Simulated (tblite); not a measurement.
Species: C7H11F.
SMILES with atom numbers: `[CH3:1][C@:2]1([F:3])[CH2:4][CH2:5][C:6]12[CH2:7][CH2:8]2` (hydrogens: H9, H10, H11 on C1; H12, H13 on C4; H14, H15 on C5; H16, H17 on C7; H18, H19 on C8)

Method: GFN2-xTB as coded in tblite; computed harmonic values from a numerical Hessian at the method's own geometry, unscaled. This tight-binding method is rough: wavenumbers can miss measured ones by several per cent, in bad cases by 10 to 20.

Harmonic wavenumbers (cm⁻¹): 65.0, 180.1, 206.4, 231.4, 266.4, 327.5, 371.2, 433.5, 485.6, 576.9, 683.5, 789.0, 797.6, 886.2, 907.7, 917.8, 946.2, 954.2, 983.0, 1029.9, 1049.6, 1069.6, 1083.2, 1113.3, 1138.1, 1144.4, 1168.3, 1182.8, 1202.4, 1222.7, 1239.7, 1286.2, 1391.9, 1410.2, 1429.0, 1452.9, 1472.6, 1477.2, 1487.0, 1504.5, 2990.3, 3007.4, 3020.7, 3033.3, 3033.5, 3040.2, 3053.7, 3084.1, 3085.8, 3093.0, 3108.3.

A = 2765, B = 1955, C = 1709 MHz; mass 114.084 u (most abundant isotopes); point group C1, symmetry number 1.

**Question.** Zero-point energy?

**Answer.** Half the sum of the wavenumbers: 35558 cm⁻¹ = 425.36 kJ/mol.

**Question.** What is S at 400 K and 1 bar for an ideal gas of classical rigid rotors and harmonic oscillators?

**Answer.** Translation 174.04, rotation 120.58, vibration 116.04: S = 410.7 J/(mol K).

**Question.** And Cp and H(400 K) − H(0)?

**Answer.** Cp = 182.78 J/(mol K), of which vibrations give 149.52 (their classical limit is 51 R = 424.0); H(400 K) − H(0) = 40.00 kJ/mol without the zero-point energy, 26.69 from vibrations.

**Question.** Which modes carry the vibrational entropy at 400 K?

**Answer.** 65.0 cm⁻¹: 20.42; 180.1 cm⁻¹: 12.07; 206.4 cm⁻¹: 10.98; 231.4 cm⁻¹: 10.08; 266.4 cm⁻¹: 8.98; 327.5 cm⁻¹: 7.42 J/(mol K); the other 45 give 46.10 together.

**Question.** How do the functions run with temperature in this model?

**Answer.** 
| T (K) | S (J/(mol K)) | Cp (J/(mol K)) | H − H(0) (kJ/mol) | G − H(0) (kJ/mol) | ln q(vib) |
| --- | --- | --- | --- | --- | --- |
| 150 | 292.9 | 78.4 | 7.86 | -36.08 | 1.41 |
| 250 | 341.5 | 116.5 | 17.54 | -67.84 | 3.08 |
| 298.15 | 363.8 | 137.7 | 23.65 | -84.82 | 3.96 |
| 600 | 499.1 | 253.6 | 84.09 | -215.36 | 10.11 |
| 900 | 615.7 | 320.3 | 171.05 | -383.08 | 16.51 |

q(vib) and H(0) count from the zero-point level.

Hindered rotation and anharmonicity are outside this model. The structure is chiral; the term R ln 2 for an equal mix with its mirror image is left out.
